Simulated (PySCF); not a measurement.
B(F)(OH)2(NH3) (BFH5NO2), SMILES N.OB(F)O (of its parts, which are bonded in the computed structure), neutral, multiplicity 1. Geometry: B3LYP-D3(BJ)/def2-SVP. The structure was generated by enumeration; whether it is a known compound was not checked. Other conformers were not sampled.

Method: B3LYP-D3(BJ)/def2-SVP (PySCF 2.14.0).

Harmonic wavenumbers (cm⁻¹): 91, 195, 244, 302, 325, 413, 441, 459, 617, 763, 780, 851, 977, 1070, 1245, 1249, 1308, 1602, 1610, 3461, 3587, 3595, 3871, 3882. Rotational constants (GHz): 4.877, 4.611, 4.405; symmetry number 1.

Question: Work out the zero-point energy and the ideal-gas rigid-rotor harmonic-oscillator thermochemistry at 298.15 K and 1 atm.

Answer: ZPE = ½ Σ hcν = ½ × 32938 cm⁻¹ = 47.09 kcal/mol. H − E(el) = 51.94 kcal/mol. Entropy in cal/(mol K): translation 39.08, rotation 25.59, vibration 14.14, total 78.81. G − E(el) = 28.44 kcal/mol. Cp = 25.26 cal/(mol K). Modes under 150 cm⁻¹ make the vibrational entropy uncertain.
